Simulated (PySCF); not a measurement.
C3H4BCl, SMILES C#CB(C)Cl. Atoms are numbered in the order given.

```xyz
9

B      0.2446    -0.1485     0.2073
C     -1.0494    -0.9004    -0.0826
C     -2.0752    -1.5207    -0.2981
H     -2.9843    -2.0616    -0.4933
Cl     0.4151     1.4641    -0.4860
C      1.3988    -0.7753     1.0488
H      2.1662    -0.0517     1.3540
H      1.8850    -1.5480     0.4247
H      1.0083    -1.3069     1.9307
```
Charge 0, spin multiplicity 1.

The structure is a stationary point at PBE0-D3(BJ)/def2-SVP. This is a generated structure with no PubChem entry under its InChIKey; it may be hypothetical.

The numbers are results of PBE/def2-TZVP (PySCF), not measurements.

ESP charges are fitted to the potential on shells at 1.4 to 2.0 van der Waals radii. Atomic charges (e):

```json
[
 {"atom": "B1", "meta-Löwdin": "0.13", "ESP fit": "0.48", "IAO": "0.19", "Mulliken": "0.08", "Löwdin": "-0.91"},
 {"atom": "C2", "meta-Löwdin": "?", "ESP fit": "-0.17", "IAO": "-0.13", "Mulliken": "0.05", "Löwdin": "-0.02"},
 {"atom": "C3", "meta-Löwdin": "-0.14", "ESP fit": "-0.30", "IAO": "-0.17", "Mulliken": "-0.24", "Löwdin": "-0.03"},
 {"atom": "H4", "meta-Löwdin": "?", "ESP fit": "0.29", "IAO": "0.21", "Mulliken": "0.17", "Löwdin": "0.13"},
 {"atom": "Cl5", "meta-Löwdin": "?", "ESP fit": "-0.16", "IAO": "-0.04", "Mulliken": "-0.11", "Löwdin": "0.61"},
 {"atom": "C6", "meta-Löwdin": "-0.46", "ESP fit": "-0.68", "IAO": "-0.59", "Mulliken": "-0.39", "Löwdin": "-0.26"},
 {"atom": "H7", "meta-Löwdin": "0.13", "ESP fit": "0.16", "IAO": "0.16", "Mulliken": "0.14", "Löwdin": "0.15"},
 {"atom": "H8", "meta-Löwdin": "0.15", "ESP fit": "0.19", "IAO": "0.18", "Mulliken": "0.15", "Löwdin": "0.17"},
 {"atom": "H9", "meta-Löwdin": "0.14", "ESP fit": "0.19", "IAO": "0.17", "Mulliken": "0.15", "Löwdin": "0.16"}
]
```

Problem. What belongs in the gaps? (Estimate from the structure and the level; the computed values follow.)

Solution. 
- C2, meta-Löwdin: -0.10
- H4, meta-Löwdin: 0.18
- Cl5, meta-Löwdin: -0.05

Problem. Give the Mayer and Wiberg (Löwdin basis) orders of the bonds. (Estimate from the structure and the level; the computed values follow.)

Solution. 
```json
[
 {"bond": "B1–C2", "Mayer": "1.11", "Wiberg": "1.27"},
 {"bond": "C2–C3", "Mayer": "2.75", "Wiberg": "2.83"},
 {"bond": "C3–H4", "Mayer": "0.99", "Wiberg": "0.91"},
 {"bond": "B1–Cl5", "Mayer": "1.38", "Wiberg": "2.11"},
 {"bond": "B1–C6", "Mayer": "1.07", "Wiberg": "1.36"},
 {"bond": "C6–H7", "Mayer": "0.95", "Wiberg": "0.86"},
 {"bond": "C6–H8", "Mayer": "0.92", "Wiberg": "0.83"},
 {"bond": "C6–H9", "Mayer": "0.94", "Wiberg": "0.85"}
]
```
